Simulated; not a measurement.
Species: No+. Configuration: [Rn] 5f14 7s1.

Calculated with a radial shooting solver on a logarithmic mesh with Libxc functionals: scalar-relativistic Kohn-Sham, LDA (Slater exchange, Perdew-Zunger correlation), spin-unpolarised, spherical densities, point nucleus.

Energy parts (eV):
part                       energy
total                  -995246.26
kinetic                1238264.43
electron-nucleus      -2582654.08
Hartree                 364238.42
exchange-correlation    -15095.03

Orbitals (lengths in bohr, moments of r in powers of bohr; r(max) is where P^2 peaks):
orbital  occ.  eigenvalue (eV)    r(max)
1s          2        -150372.8  0.006602
2s          2        -29301.67   0.04074
2p          6        -23255.69   0.03614
3s          2        -7633.373    0.1164
3p          6        -5996.235    0.1222
3d         10        -4814.128    0.1004
4s          2        -2057.804    0.2581
4p          6        -1526.444    0.2817
4d         10        -1076.263    0.2841
4f         14        -626.4976    0.2419
5s          2        -481.2280    0.5224
5p          6        -309.3940    0.5882
5d         10        -153.6085    0.6544
6s          2         -71.4676     1.093
6p          6         -32.9787     1.351
5f         14         -13.0528    0.7855
7s          1         -10.1220     2.909

The highest occupied level is 7s at -10.122 eV. The density falls to 0.001 e/bohr^3 at r = 4.27 bohr.

Timing: the calculation behind this took 0.21 s on one thread (processor not recorded).
